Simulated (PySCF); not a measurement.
**Correlation energy of Rh⁻ (rhodium, charge -1)**

[Kr] 4d8 5s2, high-spin 3F determinant. Calculation: PySCF 2.14, in x2c-TZVPPall with one added diffuse shell each of s, p, d, f type (9s7p7d3f1g, 95 functions); the spin-free X2C one-electron Hamiltonian (Gaussian nucleus). Frozen: [Kr]; 10 electrons correlated.

```json
{"level": "CCSD", "correlation energy (mhartree)": "-281.64"}
{"level": "(T)", "correlation energy (mhartree)": "-14.85"}
{"level": "CCSD(T)", "correlation energy (mhartree)": "-296.49"}
```

Diagnostics: T1 = 0.060, D1 = 0.2514, largest double amplitude 0.094.

Question: Is a single reference adequate?

Answer: Not fully. T1 exceeds 0.03, a sign that the reference determinant is poor.
